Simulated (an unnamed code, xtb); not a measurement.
**Relative energy of two isomers of C5H8FO2+**

Structure I is `FCC[C+]1OCCO1`, a singlet and structure II is `C[C+]1OC[C@](C)(F)O1`, a singlet. Both are isolated ions in the gas phase, relaxed with PBE-D3(BJ)/def2-SVP; the shapes shown needn't be the lowest conformers.

I (Å):

```xyz
16

C     1.6775    0.7261    0.0456
C     1.0401   -0.1267    1.1612
C    -0.4173    0.1197    1.2073
C    -2.3758    1.2437    1.3048
C    -2.6410   -0.2578    1.0782
F     0.9564    0.5168   -1.1126
O    -0.9039    1.3003    1.4079
O    -1.2773   -0.8206    1.0060
H     1.6470    1.8054    0.3071
H     2.7324    0.4113   -0.0970
H     1.4786    0.1514    2.1445
H     1.1984   -1.2078    0.9896
H    -2.6584    1.8951    0.4569
H    -2.7822    1.6492    2.2495
H    -3.1531   -0.7705    1.9138
H    -3.1373   -0.5009    0.1208
```

II (Å):

```xyz
16

C    -0.3478   -2.4246   -1.6808
C    -0.0248   -1.0329   -1.3393
C    -0.0249    1.2129   -1.4180
C     1.0663    0.7595   -0.4309
C     1.0815    1.3309    0.9544
F     2.2805    0.8228   -1.0195
O    -0.5025   -0.0355   -2.0153
O     0.7656   -0.7255   -0.3636
H    -1.2529   -2.4748   -2.3112
H    -0.4537   -3.0257   -0.7570
H     0.5132   -2.8472   -2.2463
H    -0.8947    1.6981   -0.9365
H     0.3844    1.8452   -2.2272
H     0.1104    1.1842    1.4624
H     1.8870    0.8508    1.5414
H     1.2957    2.4161    0.8906
```

Quicker runs give these differences E(II) − E(I): GFN2-xTB −7.5 kcal/mol; HF/STO-3G −11.5 kcal/mol (at GFN2-xTB geometries); r2SCAN-D4/def2-SVP −15.5 kcal/mol (at GFN2-xTB geometries).

**Question.** Estimate E(II) − E(I) at the level CCSD(T)/def2-SVP + ΔMP2/def2-TZVPP.

**Answer.** Calculated at CCSD(T)/def2-SVP + ΔMP2/def2-TZVPP: E(II) − E(I) = −11.8 kcal/mol, so structure II lies lower.

Level by level:

| level | geometry | E(II) − E(I) (kcal/mol) | departure from the last row (kcal/mol) | job, with rough time for the two |
| --- | --- | --- | --- | --- |
| GFN2-xTB | GFN2-xTB | −7.5 | +4.3 | optimisation |
| HF/STO-3G | GFN2-xTB | −11.5 | +0.3 | single point, 0.36 s |
| r2SCAN-D4/def2-SVP | GFN2-xTB | −15.5 | −3.7 | single point, 3.6 s |
| PBE-D3(BJ)/def2-SVP | PBE-D3(BJ)/def2-SVP | −14.9 | −3.0 | optimisation, 23 s |
| HF/def2-SVP | PBE-D3(BJ)/def2-SVP | −10.0 | +1.9 | part of the CCSD(T) run |
| MP2/def2-SVP | PBE-D3(BJ)/def2-SVP | −12.9 | −1.1 | part of the CCSD(T) run |
| CCSD(T)/def2-SVP | PBE-D3(BJ)/def2-SVP | −12.2 | −0.4 | single point |
| CCSD(T)/def2-SVP + ΔMP2/def2-TZVPP | PBE-D3(BJ)/def2-SVP | −11.8 |  | single point, 1.8 min |

As drawn, both hold the same kinds of bond in the same numbers. Structure I has 0 methyl groups, II 2.

The levels shown agree on the order. The largest departure from CCSD(T)/def2-SVP + ΔMP2/def2-TZVPP is that of GFN2-xTB, 4.3 kcal/mol. The last row adds to CCSD(T) the change of the MP2 difference between the two basis sets, here +0.4 kcal/mol.

With thermal terms from frequencies at re-optimised GFN2-xTB minima (ideal gas, soft modes damped towards free rotors, one conformer each, 298.15 K, 1 atm): the zero-point term adds −1.4 kcal/mol; ΔH is −12.9 and ΔG −13.1 kcal/mol.

The correlated steps freeze 8 core orbitals. Mirror images aren't counted in ΔG. Run with the unnamed code, xtb 6.7.1; the last row on 4 threads of Arm Neoverse V2 on a shared host.

Wall times with 16 atoms in the input: unnamed code (10 runs), 0.18 to 46 s each. They ran on 4 threads of Arm Neoverse V2. The times give a sense of scale. The machines were shared, so the times are rough. The unnamed code was a development build.
